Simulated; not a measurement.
All-electron atom: No II in [Rn] 5f14 7s1 (the NIST ground configuration).

Calculated with a radial shooting solver on a logarithmic mesh with Libxc functionals: Dirac Kohn-Sham, LDA (Slater exchange, Perdew-Wang correlation), spin-unpolarised, spherical densities, finite nucleus; Fermi nuclear charge, rms radius 5.9 fm (estimated from 0.836 A^(1/3) + 0.57 fm).

Energy parts (hartree):
| part | energy |
|---|---|
| total | -36741.7559 |
| kinetic | 47966.7173 |
| electron-nucleus | -97632.3074 |
| Hartree | 13489.1179 |
| exchange-correlation | -565.2838 |

Orbitals (lengths in bohr, moments of r in powers of bohr; <r^-3> diverges for s and p1/2; r(max) is where P^2 peaks):
1s1/2: occ. 2; eigenvalue (hartree) -5489.194; r(max) 0.006643; <1/r> 149.3; <r> 0.01163; small-component weight 1.63e-01
2s1/2: occ. 2; eigenvalue (hartree) -1068.068; r(max) 0.04117; <1/r> 38.76; <r> 0.04787; small-component weight 3.92e-02
2p1/2: occ. 2; eigenvalue (hartree) -1035.828; r(max) 0.02831; <1/r> 38.89; <r> 0.03806; small-component weight 3.95e-02
2p3/2: occ. 4; eigenvalue (hartree) -797.7206; r(max) 0.03865; <r^-3> 51730; <1/r> 25.71; <r> 0.04975; small-component weight 3.18e-02
3s1/2: occ. 2; eigenvalue (hartree) -278.1980; r(max) 0.1170; <1/r> 13.90; <r> 0.1254; small-component weight 1.36e-02
3p1/2: occ. 2; eigenvalue (hartree) -262.9538; r(max) 0.1074; <1/r> 13.85; <r> 0.1169; small-component weight 1.37e-02
3p3/2: occ. 4; eigenvalue (hartree) -206.6363; r(max) 0.1277; <r^-3> 13440; <1/r> 10.34; <r> 0.1378; small-component weight 1.14e-02
3d3/2: occ. 4; eigenvalue (hartree) -182.5567; r(max) 0.09728; <r^-3> 2418; <1/r> 10.24; <r> 0.1180; small-component weight 1.13e-02
3d5/2: occ. 6; eigenvalue (hartree) -171.9008; r(max) 0.1025; <r^-3> 1738; <1/r> 9.621; <r> 0.1240; small-component weight 1.07e-02
4s1/2: occ. 2; eigenvalue (hartree) -74.96389; r(max) 0.2593; <1/r> 5.962; <r> 0.2702; small-component weight 5.16e-03
4p1/2: occ. 2; eigenvalue (hartree) -67.78300; r(max) 0.2540; <1/r> 5.864; <r> 0.2666; small-component weight 5.07e-03
4p3/2: occ. 4; eigenvalue (hartree) -52.35049; r(max) 0.2922; <r^-3> 3751; <1/r> 4.659; <r> 0.3062; small-component weight 4.18e-03
4d3/2: occ. 4; eigenvalue (hartree) -41.00120; r(max) 0.2785; <r^-3> 648.3; <1/r> 4.490; <r> 0.2993; small-component weight 3.96e-03
4d5/2: occ. 6; eigenvalue (hartree) -38.29373; r(max) 0.2889; <r^-3> 451.4; <1/r> 4.269; <r> 0.3105; small-component weight 3.76e-03
4f5/2: occ. 6; eigenvalue (hartree) -23.32180; r(max) 0.2398; <r^-3> 118.3; <1/r> 4.038; <r> 0.2921; small-component weight 3.42e-03
4f7/2: occ. 8; eigenvalue (hartree) -22.56056; r(max) 0.2443; <r^-3> 109.0; <1/r> 3.955; <r> 0.2975; small-component weight 3.34e-03
5s1/2: occ. 2; eigenvalue (hartree) -17.51060; r(max) 0.5247; <1/r> 2.723; <r> 0.5460; small-component weight 1.83e-03
5p1/2: occ. 2; eigenvalue (hartree) -14.48961; r(max) 0.5338; <1/r> 2.614; <r> 0.5606; small-component weight 1.72e-03
5p3/2: occ. 4; eigenvalue (hartree) -10.39928; r(max) 0.6093; <r^-3> 986.0; <1/r> 2.146; <r> 0.6438; small-component weight 1.38e-03
5d3/2: occ. 4; eigenvalue (hartree) -5.97862; r(max) 0.6421; <r^-3> 147.0; <1/r> 1.926; <r> 0.7005; small-component weight 1.15e-03
5d5/2: occ. 6; eigenvalue (hartree) -5.37902; r(max) 0.6655; <r^-3> 99.98; <1/r> 1.835; <r> 0.7289; small-component weight 1.07e-03
5f5/2: occ. 6; eigenvalue (hartree) -0.52244; r(max) 0.7782; <r^-3> 14.17; <1/r> 1.303; <r> 1.036; small-component weight 5.84e-04
5f7/2: occ. 8; eigenvalue (hartree) -0.43636; r(max) 0.7957; <r^-3> 12.47; <1/r> 1.255; <r> 1.082; small-component weight 5.48e-04
6s1/2: occ. 2; eigenvalue (hartree) -2.59642; r(max) 1.099; <1/r> 1.120; <r> 1.209; small-component weight 4.36e-04
6p1/2: occ. 2; eigenvalue (hartree) -1.69230; r(max) 1.187; <1/r> 0.9928; <r> 1.347; small-component weight 3.48e-04
6p3/2: occ. 4; eigenvalue (hartree) -1.08255; r(max) 1.419; <r^-3> 132.3; <1/r> 0.7831; <r> 1.648; small-component weight 2.28e-04
7s1/2: occ. 1; eigenvalue (hartree) -0.37132; r(max) 2.923; <1/r> 0.3705; <r> 3.375; small-component weight 5.02e-05

The highest occupied level is 7s1/2 at -10.104 eV. The electron density at the nucleus is 1.443e+07 e/bohr^3.

Time and hardware: the calculation behind this took 0.22 s of wall time on one thread (processor not recorded).
